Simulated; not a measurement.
Reactions of ClH₂InSe (`[Cl][InH][SeH]`).

Isolated molecules relaxed with PBE0-D4/def2-TZVP; ΔE leaves out vibrations. CCSD(T)/CBS adds triple-zeta CCSD(T) − MP2 to the extrapolated MP2 energy (def2 sets, frozen cores). This one scheme is used for every species. DFT in def2-TZVPP. B3LYP here is the variant with VWN-RPA as its local correlation; programs differ in this. def2 core potentials past Kr. For Ga, Ge, In, Se, Sn outer-core shells are correlated without core-valence functions, which leaves a few kJ/mol of doubt a bond. Scalar relativity is left out up to krypton. One conformer a species, not always the lowest.

```
                                                                           reaction  ωB97X-V (eV)  MP2/CBS(def2) (eV)  ωB97M-V (eV)  B3LYP-D4 (eV)
               `[Cl][InH][SeH]` + `C=CCCCCCC` → `[CH3][In]([Cl])[SeH]` + `C=CCCCCC`         -0.32               -0.47         -0.34          -0.36
                                    `[Cl][InH][SeH]` + H₂O → `[OH][InH][Cl]` + H₂Se          0.76                0.89          0.80           0.81
      `[Cl][InH][SeH]` + `[CH3][GeH2][Cl]` → `[CH3][GeH]([Cl])[SeH]` + `[Cl][InH2]`          0.47                0.55          0.47           0.47
`[Cl][InH][SeH]` + `C[O][Ga]([CH3])[Cl]` → `[Cl][In]([Cl])[SeH]` + `C[O][GaH][CH3]`          0.20                0.16          0.19           0.18
               `[Cl][InH][SeH]` + `O[SiH]1BC1` → `[OH][InH][Cl]` + `[SeH][SiH]1BC1`          0.92                0.88          0.95           0.92
            `[Cl][InH][SeH]` + `CO[B](C)[AlH2]` → `COB(C)[SeH]` + `[AlH2][InH][Cl]`         -0.52               -0.62         -0.55          -0.53
                  `[Cl][InH][SeH]` + `[F][Ge][F]` → `[F][InH][SeH]` + `[F][Ge][Cl]`          0.57                0.58          0.57           0.52
                  `[Cl][InH][SeH]` + `C=C(N)CN` → `C=C([SeH])CN` + `[NH2][InH][Cl]`          1.09                0.95          1.10           1.11
          `[Cl][InH][SeH]` + `C[O][SnH2][OH]` → `C[O][InH][Cl]` + `[OH][SnH2][SeH]`          0.20                0.18          0.20           0.19
  `[Cl][InH][SeH]` + `C[SiH2][SnH2][CH3]` → `[CH3][SnH2][SiH2][InH][Cl]` + `C[SeH]`          1.08                1.13          1.11           1.06
```

**Question.** Give the CCSD(T)/CBS values in the same order. (Best estimate.)

**Answer.** The program gave: -0.39, 0.85, 0.54, 0.17, 0.89, -0.56, 0.56, 0.99, 0.19, 1.10 eV.

Largest T1 diagnostic: 0.016, for `C[O][InH][Cl]`.

Wall-clock times of runs on species here (3 to 24 atoms): PBE0-D4/def2-TZVPP single point (30 runs), 0.2 to 10 s each on 2 to 4 threads, plus one NVIDIA H100 GPU for 4 of the runs; B97M-V/def2-TZVPP single point (24 runs), 0.55 to 14 s each on 2 to 4 threads, plus one NVIDIA H100 GPU for 2 of the runs; PBE0-D4/def2-TZVP relaxation (30 runs), 0.8 s to 3.6 min each on 2 to 4 threads, plus one NVIDIA H100 GPU for 5 of the runs; PBE0-D4/def2-TZVP vibrational analysis (23 runs), 0.8 s to 2.9 min each on 2 to 4 threads, plus one NVIDIA H100 GPU for one of the runs. They ran on various AMD EPYC, Arm Neoverse and Intel Xeon processors (where recorded). Some hosts and some GPUs were shared with other jobs. The program was a development build.
